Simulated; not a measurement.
Program: an electronic-structure code.

The input (input.yaml):

```yaml
crystal:
  periodic: [false, false, false]
  atoms:
    - { symbol: C, position_ang: [-0.922952, -0.230327, -1.22887] }
    - { symbol: As, position_ang: [-1.040591, -0.663285, 0.710145] }
    - { symbol: P, position_ang: [1.268747, -0.23369, 1.099257] }
    - { symbol: S, position_ang: [1.154255, 1.933458, 1.08145] }
    - { symbol: H, position_ang: [-1.884375, -0.470479, -1.705954] }
    - { symbol: H, position_ang: [-0.745561, 0.851663, -1.312232] }
    - { symbol: H, position_ang: [-0.114045, -0.7772, -1.732502] }
    - { symbol: H, position_ang: [-0.799618, -2.17269, 0.541827] }
    - { symbol: H, position_ang: [1.171516, -0.354701, 2.520199] }
    - { symbol: H, position_ang: [1.995825, 2.066151, 0.029679] }
basis:
  gaussian: { orbitals: def2-SVP }
hamiltonian:
  xc: b3lyp
  dispersion: d4
neb:
  order_check: false
  images: 3
  f_tol: 0.05
  max_iterations: 8
  climbing: false
  final_atoms:
    - { symbol: C, position: [-1.1614556, -0.22591508, -1.3410986] }
    - { symbol: As, position: [-1.50474586, -0.13968136, 0.63909069] }
    - { symbol: P, position: [0.61875328, -0.3460076, 1.17896868] }
    - { symbol: S, position: [2.12137552, 1.12351215, 0.5797529] }
    - { symbol: H, position: [-2.1172461, 0.02055688, -1.82802806] }
    - { symbol: H, position: [-0.41288091, 0.51592623, -1.65568057] }
    - { symbol: H, position: [-0.85077387, -1.2285606, -1.6708836] }
    - { symbol: H, position: [1.40566798, -1.45534455, 0.75161178] }
    - { symbol: H, position: [0.71396002, -0.4757797, 2.5858867] }
    - { symbol: H, position: [1.27054656, 2.16019362, 0.76337908] }
  initial_path: idpp
```

Launched with:

```bash
$ dft run input.yaml --threads 2 --pin off --max-ram 3072MiB --backend cpu --events-out ev --progress --plain --runs-dir out
```

**Question.** Does this input run?

**Answer.** The program refused the input.

```
Error: 10 input errors — fix all and re-run
  1. invalid value for `neb.final_atoms`: atom 0 takes position alone, and under basis.gaussian position_ang alone
  2. invalid value for `neb.final_atoms`: atom 1 takes position alone, and under basis.gaussian position_ang alone
  3. invalid value for `neb.final_atoms`: atom 2 takes position alone, and under basis.gaussian position_ang alone
  4. invalid value for `neb.final_atoms`: atom 3 takes position alone, and under basis.gaussian position_ang alone
  5. invalid value for `neb.final_atoms`: atom 4 takes position alone, and under basis.gaussian position_ang alone
  6. invalid value for `neb.final_atoms`: atom 5 takes position alone, and under basis.gaussian position_ang alone
  7. invalid value for `neb.final_atoms`: atom 6 takes position alone, and under basis.gaussian position_ang alone
  8. invalid value for `neb.final_atoms`: atom 7 takes position alone, and under basis.gaussian position_ang alone
  9. invalid value for `neb.final_atoms`: atom 8 takes position alone, and under basis.gaussian position_ang alone
 10. invalid value for `neb.final_atoms`: atom 9 takes position alone, and under basis.gaussian position_ang alone
```

Cost: the B3LYP-D4/def2-SVP path search behind this (10 atoms in its input) lasted 0.04 s of wall time on 2 threads of Intel Xeon Platinum 8259CL (Skylake/Cascade Lake). The host was shared with other jobs. The program was a development build.
